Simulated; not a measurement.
# Nudged elastic band run: BF₃H₅NO

Input:

```yaml
crystal:
  periodic: [false, false, false]
  atoms:
    - { symbol: B, position_ang: [0.323636, -1.239586, 0.028052] }
    - { symbol: O, position_ang: [0.901607, -0.213155, -0.87677] }
    - { symbol: F, position_ang: [-1.109323, -1.221947, -0.181316] }
    - { symbol: F, position_ang: [0.889786, -2.493249, -0.183796] }
    - { symbol: H, position_ang: [-0.259791, 1.009814, 1.171609] }
    - { symbol: F, position_ang: [0.516539, -0.753705, 1.381794] }
    - { symbol: H, position_ang: [0.118493, 1.019768, -0.432506] }
    - { symbol: "N", position_ang: [-0.643657, 1.345668, 0.27509] }
    - { symbol: H, position_ang: [1.573383, -0.507138, -1.505214] }
    - { symbol: H, position_ang: [-1.432373, 0.720059, 0.059427] }
    - { symbol: H, position_ang: [-0.8783, 2.333372, 0.263631] }
basis:
  gaussian: { orbitals: "6-31G" }
hamiltonian:
  xc: cam_b3lyp
  dispersion: d4
neb:
  order_check: false
  images: 7
  f_tol: 0.05
  max_iterations: 60
  initial_path: linear
  final_atoms:
    - { symbol: B, position_ang: [0.36970657, -1.44318089, 0.04490298] }
    - { symbol: O, position_ang: [0.47676554, -0.29408441, -0.92829997] }
    - { symbol: F, position_ang: [-0.48006315, -2.43359019, -0.47136276] }
    - { symbol: F, position_ang: [1.64953378, -1.93272775, 0.3455895] }
    - { symbol: H, position_ang: [-0.63965534, 0.81191776, 1.05409788] }
    - { symbol: F, position_ang: [-0.23235677, -0.83371314, 1.22732925] }
    - { symbol: H, position_ang: [-0.04979343, 0.87844992, -0.45730387] }
    - { symbol: "N", position_ang: [-0.55747548, 1.5458424, 0.32090157] }
    - { symbol: H, position_ang: [0.89797663, -0.49540807, -1.77506218] }
    - { symbol: H, position_ang: [-1.46845168, 1.88007227, 0.01654369] }
    - { symbol: H, position_ang: [0.03381333, 2.31632311, 0.62266491] }
```

Command:

```bash
$ dft run input.yaml --threads 2 --pin off --max-ram 3072MiB --backend cpu --events-out ev --progress --plain --runs-dir out
```

Output, in part (warnings, iteration lines, the closing report on the highest movable image, with atoms numbered from 0):

```
NEB end point (image 0): max|allowed force component| = 2.959e-2 eV/Å (the criterion of neb.relax_end_points is 1.000e-2)
NEB end point (image 8): max|allowed force component| = 2.650e-2 eV/Å (the criterion of neb.relax_end_points is 1.000e-2)
NEB iter   1: max|band force component| = 7.620e0 eV/Å  barrier→ = 1.7939 eV  barrier← = 1.7956 eV  Δτ_max = 0.1091 Å  (216 SCF iters)
NEB iter   2: max|band force component| = 2.098e0 eV/Å  barrier→ = 0.2085 eV  barrier← = 0.2103 eV  Δτ_max = 0.0486 Å  (185 SCF iters)
NEB iter   3: max|band force component| = 5.059e-1 eV/Å  barrier→ = 0.0427 eV  barrier← = 0.0444 eV  Δτ_max = 0.0437 Å  (188 SCF iters)
NEB iter   4: max|band force component| = 1.442e-1 eV/Å  barrier→ = 0.0263 eV  barrier← = 0.0280 eV  CI = image 3  Δτ_max = 0.0511 Å  (182 SCF iters)
NEB iter   5: max|band force component| = 1.401e-1 eV/Å  barrier→ = 0.0238 eV  barrier← = 0.0255 eV  CI = image 3  Δτ_max = 0.0205 Å  (179 SCF iters)
NEB iter   6: max|band force component| = 4.502e-2 eV/Å  barrier→ = 0.0228 eV  barrier← = 0.0245 eV  CI = image 3  Δτ_max = 0.0000 Å  (350 SCF iters)
Total energy: -12445.04709586 eV, -457.3470452168 hartree
Atom 0 at     0.324485    -1.337175     0.036679 Å, force     0.000871    -0.029740     0.001045 eV/Å
Atom 1 at     0.720330    -0.248301    -0.915261 Å, force     0.007529    -0.013336    -0.007922 eV/Å
Atom 2 at    -1.036942    -1.665320    -0.178682 Å, force     0.022059     0.011087     0.002829 eV/Å
Atom 3 at     1.189288    -2.426373    -0.086133 Å, force    -0.022336     0.026954     0.006030 eV/Å
Atom 4 at    -0.320045     0.830308     1.110737 Å, force    -0.003146     0.013161    -0.001217 eV/Å
Atom 5 at     0.406408    -0.713853     1.358031 Å, force     0.001325    -0.000641    -0.009012 eV/Å
Atom 6 at     0.014802     0.911948    -0.481715 Å, force    -0.018397     0.024549     0.016028 eV/Å
Atom 7 at    -0.589232     1.434813     0.305194 Å, force    -0.020243    -0.025997    -0.018338 eV/Å
Atom 8 at     1.218811    -0.518229    -1.697550 Å, force    -0.001399     0.005900     0.003304 eV/Å
Atom 9 at    -1.582264     1.320254     0.106142 Å, force     0.023316     0.001733     0.005328 eV/Å
Atom 10 at    -0.345641     2.411829     0.442561 Å, force     0.010420    -0.013669     0.001925 eV/Å
Dipole moment:    -0.339567     1.775402    -0.289932 e Å
```

The forces met the threshold. Another band between the same ends (7 images) ends at a top of the same energy, where a vibrational analysis finds 1 clearly imaginary mode. Limits of this set-up: no polarisation functions.

Final band:

| image | path coordinate (Å) | energy (eV) |
| --- | --- | --- |
| 0 | 0.00 | 0.000 |
| 1 | 0.38 | 0.004 |
| 2 | 0.76 | 0.015 |
| 3 | 1.14 | 0.023 |
| 4 | 1.48 | 0.019 |
| 5 | 1.82 | 0.011 |
| 6 | 2.16 | 0.004 |
| 7 | 2.50 | 0.000 |
| 8 | 2.84 | -0.002 |

Run time: 76 s on 2 threads of Arm Neoverse V2, with other jobs on the host, peak memory 0.17 GiB.
